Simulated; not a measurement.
Neutral francium inside a hard spherical wall (all orbitals vanish at R), configuration held at [Rn] 7s1 and not refilled when levels cross. Method: scalar-relativistic Kohn-Sham, PBE, spin-polarised, spherical densities, finite nucleus; open shells are filled with parallel spins first (spin-orbit coupling, left out, can overturn this in heavy ions); Fermi nuclear charge, rms radius 5.6951 fm; computed with a radial shooting solver on a logarithmic mesh with Libxc functionals. Eigenvalues in eV for spin up, with the zero of energy where the potential of the charges vanishes at infinity; a dash marks a level that is unbound or too diffuse for the functional's potential to be trusted. A positive occupied level is held by the wall or, in an anion where self-interaction has pushed it up, behind a barrier. The pressure on the wall is -dE/dV.

R (bohr)  E (hartree)  kinetic (hartree)    e(5d)    e(6s)    e(6p)   e(7s)  e(7p, empty)  e(6d, empty)  pressure (GPa)
free      -24248.4050          27892.320  -57.599  -28.390  -12.222  -2.354        -0.727        -0.361               0
20        -24248.4050          27892.320  -57.598  -28.390  -12.221  -2.353        -0.716        -0.351        < 0.0001
15        -24248.4048          27892.322  -57.575  -28.367  -12.200  -2.337        -0.617        -0.287         0.00149
12        -24248.4033          27892.334  -57.468  -28.261  -12.098  -2.245        -0.304        -0.109          0.0201
10        -24248.3979          27892.365  -57.248  -28.045  -11.894  -2.003         0.322         0.217           0.115
3         -24243.6095          27911.616  -34.113   -7.534   12.289  69.408        94.364        40.694            2010
2         -24217.0804          28004.816   13.872   62.187   102.20  284.42        337.70        162.67           40700
1.5       -24140.4508          28244.231   104.31   241.95   314.95  705.12        791.73        408.97          310000

Cost: 8 timed runs behind this took 0.42 to 0.51 s of wall time each (median 0.46 s), on one thread (processor not recorded).
